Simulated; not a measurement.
Exchange energies: the exact (Fock) value of the Kohn-Sham orbitals and density-functional approximations, in hartree. Species: Am [Rn] 5f7 7s2; N [He] 2s2 2p3; Cs4+ [Kr] 4d10 5s2 5p3; Cr+ [Ar] 3d5. Calculated with a radial shooting solver on a logarithmic mesh with Libxc functionals: non-relativistic Kohn-Sham, exchange-only LDA, spin-polarised, spherical densities, point nucleus. Every spin shell is full or empty, so the densities are truly spherical. Functionals are evaluated on that one density, not self-consistently.

functional        Am         N      Cs4+       Cr+
exact       -454.566  -6.52084  -182.766  -47.4221
LDA          -438.63   -5.8368   -174.19   -44.337
B88          -454.88   -6.5260   -182.81   -47.549
PBEsol       -447.00   -6.2395   -178.75   -46.104
PW86         -452.59   -6.5771   -182.34   -47.670
OPTX         -464.12   -6.5266   -185.20   -47.720
SOGGA        -446.98   -6.2335   -178.73   -46.091
EV93         -452.09   -6.7326   -182.14   -47.780
r2SCAN       -453.58   -6.5251   -182.53   -47.498
Tao-Mo       -450.85   -6.5519   -181.26   -47.328
TASK         -446.81   -6.3587   -178.77   -46.147

Time and hardware: 4 timed runs behind this needed 0.16 to 0.53 s of wall time each, on one thread (processor not recorded).
